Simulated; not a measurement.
```yaml
crystal:
  periodic: [false, false, false]
  atoms:
    - {symbol: Ge, position_ang: [-0.014942, 0.017970, -1.079293]}
    - {symbol: N, position_ang: [-0.145307, 0.211488, 0.725378]}
    - {symbol: C, position_ang: [0.002634, 0.002342, 1.899638]}
    - {symbol: O, position_ang: [0.117553, -0.159227, 3.058433]}
    - {symbol: H, position_ang: [1.471883, -0.015735, -1.448602]}
    - {symbol: H, position_ang: [-0.715156, 1.231414, -1.690414]}
    - {symbol: H, position_ang: [-0.716653, -1.288252, -1.465141]}
basis:
  gaussian: {orbitals: STO-3G, nuclear_model: gaussian}
magnetization: {spin_polarized: true, initial_magnetization: 2}
hamiltonian: {xc: {name: PBE0-DH}}
output: {forces: true}
```

```sh
$ dft run in.yaml --threads 4 --pin off --events-out ev --progress --plain --max-ram 3916MiB
```

It prints (some lines left out):

```
Functional definition: PBE0-DH
433 factors; integrals over basis functions are off by at most 3.0e-5 eV
mean field evaluation 1: about -60401.9465 eV, gradient 2.6e1 eV
mean field evaluation 2: about -60401.9767 eV, gradient 2.6e1 eV
mean field evaluation 4: about -60407.6348 eV, gradient 9.7e0 eV
mean field evaluation 8: about -60408.4515 eV, gradient 3.9e-1 eV
mean field evaluation 16: about -60408.7496 eV, gradient 5.9e-1 eV
mean field evaluation 32: about -60408.7140 eV, gradient 1.9e0 eV
mean field -60408.82084245 eV, -2219.9832193905 hartree, gradient 9.2e-8 eV, S^2 2.003107; 4 other end points of the search recorded, 0 dependent functions left out
12 core orbitals not correlated: weight in the atoms' cores, before any rotation towards them, 1.000 or more for the frozen orbitals, at most 0.000 for the correlated occupied ones
reference -60408.82085061 eV, -2219.9832196905 hartree; 17, 15 occupied and 7, 9 virtual orbitals, 433 factors
second order -6.44177931 eV of doubles, -0.00000000 eV of singles
Total energy: -60409.62607302 eV, -2220.0128110684 hartree
Atom 0 at    -0.014942     0.017970    -1.079293 Å, force     0.669889    -1.011234    -0.035913 eV/Å
Atom 1 at    -0.145307     0.211488     0.725378 Å, force    -1.946162     2.744514   -11.159691 eV/Å
Atom 2 at     0.002634     0.002342     1.899638 Å, force    -0.096392     0.128358    -1.967686 eV/Å
Atom 3 at     0.117553    -0.159227     3.058433 Å, force     1.539994    -2.164515    11.830036 eV/Å
Atom 4 at     1.471883    -0.015735    -1.448602 Å, force    -1.797583     0.112082     0.167178 eV/Å
Atom 5 at    -0.715156     1.231414    -1.690414 Å, force     0.835495    -1.439522     0.929602 eV/Å
Atom 6 at    -0.716653    -1.288252    -1.465141 Å, force     0.794758     1.630316     0.236473 eV/Å
Dipole moment:     0.003264    -0.004064    -0.548051 e Å
```

Run time 1.8 s (4 threads of INTEL XEON PLATINUM 8581C on a shared host).

Correlated methods freeze 12 core orbitals; core or outer-core shells of Ge are correlated, in sets that lack core-valence functions.

Hardware used: 4 threads of Intel Xeon Platinum 8581C. The machine was shared with other jobs. The program was a development build.
